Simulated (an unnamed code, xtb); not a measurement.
One start relaxed at several levels (xtb for GFN2-xTB, else the unnamed code in def2-TZVP; the unnamed code runs unrestricted): CH7Si2 (intended: SMILES [SiH3][CH][SiH3]), bond Si1-C2 stretched by 0.5 A.

```xyz
10

Si    -0.2684     1.7132    -0.9395
C      0.2104    -0.5519    -0.4777
Si     0.1875    -1.4516     1.1503
H      0.4537     2.1278    -2.1465
H     -1.7093     1.8859    -1.1756
H      0.1264     2.5582     0.1879
H      0.4583    -1.1627    -1.3397
H      1.3757    -2.3095     1.2531
H     -1.0018    -2.3137     1.2322
H      0.1672    -0.4958     2.2556
```
Charge 0, spin multiplicity 2.

Bonds are judged by distance (1.2 times the sum of covalent radii, 1.32 for bridging hydrogen, 1.5 where pieces are held stiffly; atoms across a flat four-ring of two O, N, S or halogen bridges, and doubly bridged s-block atoms, are not joined).

The multiplicity alone is fixed; the levels may sit in different spatial states.

```tsv
level	first stationary point	lowering from it (kcal/mol)	final structure	point group	C–Si bonds (Å)	C–H bonds (Å)	Si–H bonds (Å)	lowest mode (cm⁻¹)	rough cost (core-s, shared machine)
GFN2-xTB	minimum	0.0	same bonds	C2v	1.859	1.084	1.462 to 1.470	34	-
PBE	minimum	0.0	same bonds	C2v	1.852	1.098	1.494 to 1.501	47	300
PBE0	minimum	0.0	same bonds	C2v	[?]	[?]	[?]	39	500
```

Question: Estimate the withheld PBE0 entries.

Answer: 
- PBE0, C–Si bonds (Å): 1.846
- PBE0, C–H bonds (Å): 1.091
- PBE0, Si–H bonds (Å): 1.486 to 1.490

GFN2-xTB: Another start of this set ends 9.01 kcal/mol lower at this level (C[SiH][SiH3]; C1).
GFN2-xTB: This xTB method has no spin polarisation; the multiplicity only sets the occupations.
PBE: Another start of this set ends 15.8 kcal/mol lower at this level (C[SiH][SiH3]; C1).
PBE, PBE0: At the end point <S²> = 0.75.
PBE0: Another start of this set ends 14.2 kcal/mol lower at this level (C[SiH][SiH3]; C1).
